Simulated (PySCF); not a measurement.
## Does the structure fit the spectrum?

A compound C₆H₄F₄ gives the data below (simulated from a calculation) and was assigned the structure `CC1=C(F)C/1=C\C(F)(F)F`.

13C{1H} NMR (computed): δ 167.5 (C), 133.7 (C), 94.7 (C), 19.3 (CH2), 18.8 (CH, 2C).

1H NMR (300 MHz, computed): δ 2.60 (m, 2H), 1.82 (m, 1H), 1.58 (m, 1H).

PySCF 2.14.0 with density-fitted response routines calculation with GIAO PBE0/pcSseg-1 shieldings and coordinates at the GFN2-xTB level; relativity neglected, rapidly exchanging positions averaged, gas phase, single conformer.

Scale: 1H (σref 31.72) and 13C (σref 186.93) against TMS (reference shieldings calculated alike).

(1) Compare with the shifts computed for the proposed structure, pairing carbons in order of shift.

(2) Which isomer fits?

## Answers

(1) Numbering as in the mapped SMILES `[CH3:1][C:2]1=[C:3]([F:4])[C:5]/1=[CH:6]\[C:7]([F:8])([F:9])[F:10]`; H(Xn) means a hydrogen on atom n.

| atom | computed for proposal | given list | difference |
| --- | --- | --- | --- |
| C3 | 161.6 | 167.5 | -5.9 |
| C7 | 135.2 | 133.7 | +1.5 |
| C5 | 130.4 | 94.7 | +35.7 |
| C2 | 116.4 | 19.3 | +97.1 |
| C6 | 73.2 | 18.8 | +54.4 |
| C1 | 9.4 | 18.8 | -9.4 |

The rms difference is 48.0 ppm and the largest +97.1 ppm at C2 (fully substituted alkene carbon). The proposal also would give 6 carbon signals, not 5. The carbon types in order of shift don't match either: C, C, C, C, CH, CH3 for the proposal against C, C, C, CH2, CH, CH in the data. The proposal doesn't fit.

(2) SMILES FC(F)=C(F)[C@@]1(F)[C@@H]2C[C@@H]21.

Carbon types of the structure: 3 × C, 2 × CH, 1 × CH2, which accounts for all hydrogens. δC 167.5, 133.7: fully substituted alkene carbon. δC 94.7, 19.3, 18.8: three-membered-ring carbon. δH 2.60, 1.82, 1.58: hydrogen on a three-membered-ring carbon.

The data come from this structure; uniqueness wasn't tested.

Splittings by 19F in the carbon and heteronuclear signals aren't shown, as no couplings were computed. Shifts are as computed. Against solution values, carbons near 30 ppm lie about +3 ppm off and those near 130 ppm about +5 ppm. Of 1211 compounds with measured shifts, 218 miss one by over three times the rms of a fit or turn the order of signals round; such compounds aren't used in these exercises. No couplings were computed; multiplicities are counted from neighbouring protons, with m where these are inequivalent, close in shift, in a saturated or five-membered ring or joined by F or P, and br s for small geminal =CH2 splittings.

Run times: of two timed runs behind this (PBE0/pcSseg-1 NMR shielding; inputs of 14 atoms), the shorter needed 23 s of wall time and the longer 33 s, on one thread of Arm Neoverse V1 or Arm Neoverse V2. The hosts were shared with other jobs, which can slow a run.
